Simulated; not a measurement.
H3AlClSi, SMILES `[SiH3][Al-][Cl]` (excited triplet) (charge -1, multiplicity 3). This triplet is an excited state, 0.95 eV above the relaxed singlet at the level frozen-core SC-NEVPT2@CASSCF(2e,2o)/aug-cc-pVTZ.

Cartesian coordinates (Å):
```xyz
6

Si    -0.7203    -0.0467     0.0310
Al     1.5677    -0.6245     0.6373
Cl     3.1965     0.4762    -0.4002
H     -1.6592    -0.8968     0.8430
H     -1.2076     1.3624     0.2815
H     -1.1772    -0.2707    -1.3927
```
Charge -1, spin multiplicity 3.

Question: Give the natural occupations of the active orbitals, the CASSCF energy and the corrected energy for frozen-core SC-NEVPT2@CASSCF(6e,6o)/aug-cc-pVTZ // PBE0-D3(BJ)/def2-TZVPD run with an electronic-structure code.

Answer: 
| Quantity | Result |
|---|---|
| natural occupations | 1.98, 1.98, 1.00, 1.00, 0.02, 0.02 |
| CASSCF energy | -992.2244 Ha |
| corrected energy | -992.5781 Ha |
